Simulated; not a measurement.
Values are calculated unless marked as measured or tabulated.
Q: The mean radii <r> (bohr) of the occupied orbitals of an atom or ion are listed with their occupations. Level of theory: non-relativistic Kohn-Sham, LB94 model potential, spin-polarised, spherical densities, point nucleus (a radial shooting solver on a logarithmic mesh with Libxc functionals).

| orbital | occ. | <r> |
|---|---|---|
| 1s down | 1 | 0.01625 |
| 1s up | 1 | 0.01625 |
| 2s up | 1 | 0.06793 |
| 2s down | 1 | 0.06793 |
| 2p up | 3 | 0.05726 |
| 2p down | 3 | 0.05726 |
| 3s down | 1 | 0.1669 |
| 3s up | 1 | 0.1669 |
| 3p up | 3 | 0.1580 |
| 3p down | 3 | 0.1581 |
| 3d up | 5 | 0.1368 |
| 3d down | 5 | 0.1369 |
| 4s up | 1 | 0.3303 |
| 4s down | 1 | 0.3303 |
| 4p up | 3 | 0.3257 |
| 4p down | 3 | 0.3257 |
| 4d up | 5 | 0.3126 |
| 4d down | 2 | 0.3124 |

Name the element and its charge. Open shells, if any, are filled with parallel spins first.

A: Z = 93, neptunium, charge +50: Np50+ in [Kr] 4d7. The 1s radius gives Z: for a bare nucleus <r> = 1.5/Z, 0.01613 bohr for Z = 93, and screening makes it slightly larger (0.01625 here). The occupations add up to 43, and the charge is Z minus that.

Cost: the calculation behind this took 0.28 s on one thread (processor not recorded).
